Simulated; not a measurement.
Gas-phase electronic energies from the program, PBE0-D4/def2-TZVP geometries. CCSD(T)/CBS adds triple-zeta CCSD(T) − MP2 to the extrapolated MP2 energy (def2 sets, frozen cores). This one scheme is used for every species. DFT in def2-TZVPP. Scalar relativity is left out up to krypton. Each species was taken in one conformer, which may not be the lowest.

Reaction (cleavage of the Si–Zn bond): `C[SiH2][Zn][F]` + `N[SiH3]` → `C[SiH2]N[SiH3]` + `[F][ZnH]`

`C[SiH2][Zn][F]`:

```xyz
9

C     0.947    0.871    0.549
Si   -0.662   -0.081    0.357
Zn   -0.698   -1.452   -1.542
F    -0.718   -2.481   -2.975
H     1.121    1.524   -0.308
H     0.912    1.490    1.449
H     1.797    0.192    0.636
H    -1.806    0.871    0.275
H    -0.893   -0.933    1.559
```

`N[SiH3]`:

Cartesian coordinates in Å:
```
N -0.089 1.053 -0.147
Si 0.151 -0.626 0.143
H -0.811 1.546 0.352
H 0.006 1.415 -1.083
H 0.225 -0.828 1.613
H -0.911 -1.538 -0.378
H 1.430 -1.022 -0.501
```

`C[SiH2]N[SiH3]`:

Z-matrix (Å, degrees):
```
C
Si 1 1.865
H 1 1.094 2 110.6
H 1 1.093 2 110.9 3 120.2
H 1 1.093 2 111.0 3 -119.6
N 2 1.730 1 112.8 3 179.6
H 2 1.491 1 108.4 3 57.3
H 2 1.487 1 110.4 3 -61.8
Si 6 1.724 2 128.4 1 114.8
H 6 1.011 2 115.9 1 -70.0
H 9 1.489 6 109.9 2 -142.1
H 9 1.491 6 113.5 2 97.9
H 9 1.485 6 108.1 2 -22.2
```

`[F][ZnH]`:

Cartesian coordinates in Å:
```
F -1.447 0.476 0.681
Zn 0.070 -0.023 -0.033
H 1.377 -0.453 -0.648
```

**Question.** Is it downhill or uphill in electronic energy at CCSD(T)/CBS, and by how much? (Estimate.)

**Answer.** The calculation gave: Downhill: ΔE = -32.7 kJ/mol.

**Question.** What do these levels give: ωB97X-V, BHLYP, LC-ωPBE, HF/def2-TZVPP, SCS-MP2/def2-QZVPP, HF/CBS(def2)? (An estimate is asked.)

**Answer.** Computed: ωB97X-V -34.6, BHLYP -34.6, LC-ωPBE -30.5, HF/def2-TZVPP -46.1, SCS-MP2/def2-QZVPP -40.7, HF/CBS(def2) -46.7 kJ/mol.

Largest T1 diagnostic among the species: 0.018.

Leaving LDA and LC-ωPBE aside and taking each functional with its dispersion term where it has one, the values, not all of them listed here, spread over 23.1 kJ/mol, from BHLYP-D4 to PBE-D4. LDA lies −10.4 kJ/mol from PBE without D4. The D4 term adds −7.9 kJ/mol with B3LYP and −4.5 kJ/mol with PBE0; it sums over pairs of atoms, weighted by their polarisabilities, and B3LYP, whose exchange is more repulsive, gets the larger term. From PBE to PBE0 (25 % exact exchange), in def2-TZVPP and without D4, ΔE moves by −7.5 kJ/mol.

B3LYP here is the variant with VWN-RPA as its local correlation; programs differ in this.

Wall times of runs on species here (3 to 13 atoms): LC-wPBE/def2-TZVPP single point (3 runs), 0.7 to 0.91 s each on 2 to 4 threads; PBE0-D4/def2-TZVPP single point (4 runs), 0.6 to 2 s each on 2 to 4 threads; wB97X-V/def2-TZVPP single point (4 runs), 1.8 to 4.9 s each on 2 to 4 threads; PBE0-D4/def2-TZVP relaxation (4 runs), 4 to 33 s each on 2 to 4 threads; PBE0-D4/def2-TZVP vibrational analysis (4 runs), 9.5 s to 1.8 min each on 2 to 4 threads; CCSD(T)/def2-QZVPP single point, 49 s on 4 threads. They ran on various AMD EPYC, Arm Neoverse and Intel Xeon processors. The hosts were shared with other jobs. The program was a development build.
